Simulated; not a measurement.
`C=[CH][AlH][CH2][SiH3]` + BH₃ → `[BH2][AlH][CH2][SiH3]` + `C=C`  (formal exchange of groups at the Al–C bond)

Computed with an electronic-structure code on PBE0-D4/def2-TZVP structures; ΔE is electronic, products minus reactants. CCSD(T)/CBS adds triple-zeta CCSD(T) − MP2 to the extrapolated MP2 energy (def2 sets, frozen cores). This one scheme is used for every species. Functionals use def2-TZVPP. B3LYP here is the variant with VWN-RPA as its local correlation; programs differ in this. One conformer a species, not always the lowest.

`C=[CH][AlH][CH2][SiH3]`:

```xyz
14

C    -1.102   -0.190    2.074
C    -1.373    0.920    1.381
Al   -0.856    1.086   -0.483
C     0.005   -0.432   -1.360
Si    1.819   -0.599   -0.964
H    -1.365   -0.313    3.123
H    -0.593   -1.041    1.624
H    -1.881    1.718    1.923
H    -1.098    2.434   -1.288
H    -0.100   -0.314   -2.444
H    -0.489   -1.368   -1.076
H     2.522    0.702   -1.162
H     2.509   -1.612   -1.810
H     2.001   -0.990    0.462
```

BH₃:

Cartesian coordinates in Å:
```
B 0.000 0.000 0.000
H -0.766 -0.111 0.908
H 0.523 1.051 -0.214
H 0.243 -0.940 -0.694
```

`[BH2][AlH][CH2][SiH3]`:

```xyz
12

B    -2.035    0.422   -1.670
Al   -1.162   -0.659   -0.070
C     0.781   -0.830    0.115
Si    1.553    0.570    1.076
H    -2.261    1.600   -1.611
H    -2.352   -0.087   -2.710
H    -2.075   -1.342    1.046
H     1.260   -0.860   -0.870
H     1.012   -1.766    0.635
H     0.920    0.693    2.420
H     1.340    1.862    0.364
H     3.018    0.397    1.277
```

`C=C`:

Z-matrix (Å, degrees):
```
C
C 1 1.323
H 1 1.085 2 121.7
H 1 1.085 2 121.7 3 -180.0
H 2 1.085 1 121.7 3 -0.0
H 2 1.085 1 121.7 3 -180.0
```

CCSD(T)/CBS gives +8.6 kcal/mol.

Question: Another level gave +9.4 kcal/mol. Which?
A. CCSD/def2-TZVPP
B. ωB97M-V/def2-TZVPP
C. PBE/def2-TZVPP
D. B3LYP/def2-TZVPP

Answer: B. ωB97M-V 9.4, CCSD/def2-TZVPP 8.3, B3LYP 7.3, PBE 5.3 kcal/mol.

Largest T1 diagnostic among the species: 0.011.

The D4 term adds +1.7 kcal/mol with B3LYP and +1.0 kcal/mol with PBE0; it sums over pairs of atoms, weighted by their polarisabilities, and B3LYP, whose exchange is more repulsive, gets the larger term. From PBE to PBE0 (25 % exact exchange), in def2-TZVPP and without D4, ΔE moves by +0.9 kcal/mol.

CCSD(T)/CBS has its own doubt, a few kJ/mol and more with outer-core shells, so smaller differences from it don't rank the levels.

Wall-clock times of runs on species here (4 to 14 atoms): B97M-V/def2-TZVPP single point (3 runs), 1.1 to 15 s each on 2 threads; PBE0-D4/def2-TZVPP single point (4 runs), 0.45 to 4.3 s each on 2 to 4 threads; wB97M-V/def2-TZVPP single point (4 runs), 1.5 to 18 s each on 2 to 4 threads; PBE0-D4/def2-TZVP vibrational analysis (3 runs), 3.5 s to 3.5 min each on 2 threads; PBE0-D4/def2-TZVP relaxation (4 runs), 2 to 63 s each on 2 to 4 threads; CCSD(T)/def2-TZVPP single point (4 runs), 0.85 s to 10 min each on 2 to 4 threads. They ran on AMD EPYC 7R13 or Arm Neoverse V2 (where recorded). Some hosts were shared, so the times are rough. The program was a development build.
